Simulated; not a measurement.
CH4AlFS can be A, `[F][AlH][CH2]S`, or B, `C[S][AlH][F]`.

Computed with an electronic-structure code on PBE0-D4/def2-TZVP structures; ΔE is electronic, products minus reactants. CCSD(T)/CBS is the MP2 limit (def2-TZVPP, def2-QZVPP) plus CCSD(T) − MP2 in def2-TZVPP, frozen cores. This one scheme is used for every species. Functionals use def2-TZVPP. Each species was taken in one conformer, which may not be the lowest.

A:

```xyz
8

F     1.6818    1.0667   -1.5804
Al    1.4068   -0.0050   -0.3600
C    -0.3984   -0.2265    0.3481
S    -1.6054    0.8277   -0.4756
H     2.6393   -0.8184    0.1907
H    -0.3593   -0.0129    1.4223
H    -0.6654   -1.2842    0.2433
H    -2.6993    0.4527    0.2116
```

B:

Z-matrix (Å, degrees):
```
C
S 1 1.825
H 1 1.091 2 112.1
H 1 1.089 2 108.6 3 120.5
H 1 1.089 2 108.7 3 -120.5
Al 2 2.158 1 99.4 3 0.2
F 6 1.647 2 118.3 1 180.0
H 6 1.574 2 121.8 1 -0.1
```

Question: Which isomer does CCSD(T)/CBS put lower? Give the gap. (Best estimate.)

Answer: The calculation gave: B, by 113.2 kJ/mol.

Question: Give E(B) − E(A) in kJ/mol with PBE0-D4, LDA (SPW92), MP2/def2-TZVPP, CCSD(T)/def2-SVP, BLYP-D4, CCSD(T)/def2-TZVPP, PBE-D4. (An estimate is asked.)

Answer: Computed: PBE0-D4 -113.5, LDA (SPW92) -110.6, MP2/def2-TZVPP -114.2, CCSD(T)/def2-SVP -111.8, BLYP-D4 -110.6, CCSD(T)/def2-TZVPP -111.6, PBE-D4 -112.4. None reverses the order clearly.

Question: Does the order hold for the free energy at 298.15 K (harmonic terms from PBE0-D4)? (Best estimate.)

Answer: The calculation gave: Yes: G(B) − G(A) = -102.8 kJ/mol, for one conformer each. Modes under 60 cm⁻¹, often nearly free rotors, make the harmonic entropy too high.

Largest T1 diagnostic: 0.012.

Leaving LDA and LC-ωPBE aside and taking each functional with its dispersion term where it has one, the values, not all of them listed here, spread over 6.3 kJ/mol, from r2SCAN-D4 to ωB97M-V.

Wall times of runs on species here (8 atoms): BLYP-D4/def2-TZVPP single point (2 runs), 1.7 to 2.6 s each; PBE-D4/def2-TZVPP single point (2 runs), 2.1 to 3.2 s each; r2SCAN-D4/def2-TZVPP single point (2 runs), 3.8 to 6.5 s each; B97M-V/def2-TZVPP single point (2 runs), 6.5 to 12 s each; MP2/def2-QZVPP single point, 22 s; PBE0-D4/def2-TZVP vibrational analysis (2 runs), 76 s to 2 min each. They ran on 2 threads of Arm Neoverse V1 (where recorded). Some hosts were shared, and the program was a development build.
